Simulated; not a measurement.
Wavefunction ladder for `CC#[C][Zn][Cl]`

```xyz
8

C     0.2352   -0.5085   -1.6648
C     0.0413   -0.0892   -0.2924
C    -0.1212    0.2613    0.8561
Zn   -0.3686    0.7971    2.6098
Cl   -0.6484    1.4026    4.5914
H    -0.1445    0.2452   -2.3590
H     1.2959   -0.6622   -1.8786
H    -0.2897   -1.4463   -1.8627
```

The species carries charge 0 and has multiplicity 1. For Zn the d shell is correlated and the shells below it are frozen. Scalar relativity is left out up to krypton. Geometry: relaxed with PBE0-D4/def2-TZVP. Frozen core, restricted reference, the Gaussian-basis code of the program.

```tsv
basis	HF (Eh)	MP2 corr.	CCSD corr.	(T)	CCSD(T) total
def2-SVP	-2352.19383	-0.81628	?	-0.02739	?
def2-TZVPP	-2352.72826	-1.15764	?	?	?
def2-QZVPP	?	-1.24287	–	–	–
```

Problem. Fill in the withheld values. (Estimate.)

Solution. The calculation gave: def2-SVP CCSD corr.: -0.82857; def2-SVP CCSD(T) total: -2353.04979; def2-TZVPP CCSD corr.: -1.14079; def2-TZVPP (T): -0.04757; def2-TZVPP CCSD(T) total: -2353.91662; def2-QZVPP HF (Eh): -2352.78711.

Wall-clock times of runs on this molecule (8 atoms): PBE0-D4/def2-SVP single point, 1.1 s; PBE0-D4/def2-TZVPP single point, 3.2 s; PBE0-D4/def2-TZVP relaxation, 24 s; PBE0-D4/def2-TZVP vibrational analysis, 1.9 min. They ran on 4 threads of Arm Neoverse V2. The hosts were shared, and the program was a development build.
